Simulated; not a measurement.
H4NSi, charge -1, singlet, geometry from GFN2-xTB (a state made from the parent by changing its charge) (a gas-phase anion, which may not be bound at this level); the program with MP2/6-31G**.

Input for the program:
Input:
```yaml
crystal:
  periodic: [false, false, false]
  atoms:
    - {symbol: N, position_ang: [1.06081552, -0.44674877, -0.27886805]}
    - {symbol: Si, position_ang: [-0.43284525, 0.14606496, 0.08459518]}
    - {symbol: H, position_ang: [1.84419818, 0.03117596, 0.16623169]}
    - {symbol: H, position_ang: [-0.94982978, 0.13633056, 1.52622372]}
    - {symbol: H, position_ang: [-1.44806805, -0.67137940, -0.65186278]}
    - {symbol: H, position_ang: [-0.81217557, 1.58620486, -0.27284878]}
basis:
  gaussian:
    orbitals: 6-31G__.json
total_charge: -1
magnetization: {spin_polarized: false}
correlation: {method: mp2, electrons: outside_noble_gas}
accuracy: high
```
The basis file holds 6-31G** in the JSON format of the Basis Set Exchange.

Q: What does the program print? Leave out banner, timings and long lists.

A: 
```
Functional definition: HF
1179 factors; integrals over basis functions are off by at most 3.1e-9 eV
mean field evaluation 1: about -9404.4427 eV, gradient 2.0e1 eV
mean field evaluation 2: about -9404.4566 eV, gradient 2.0e1 eV
mean field evaluation 4: about -9405.6063 eV, gradient 2.9e0 eV
mean field evaluation 8: about -9405.6326 eV, gradient 6.0e-4 eV
mean field -9405.63259493 eV, -345.6506224968 hartree, gradient 2.7e-8 eV, S^2 0.000000; 0 other end points of the search recorded, 0 dependent functions left out
6 core orbitals not correlated
reference -9405.63259493 eV, -345.6506224968 hartree; 7, 7 occupied and 41, 41 virtual orbitals, 1179 factors
second order -7.72369365 eV of doubles, -0.00000000 eV of singles
Total energy: -9413.35628857 eV, -345.9344630029 hartree
```
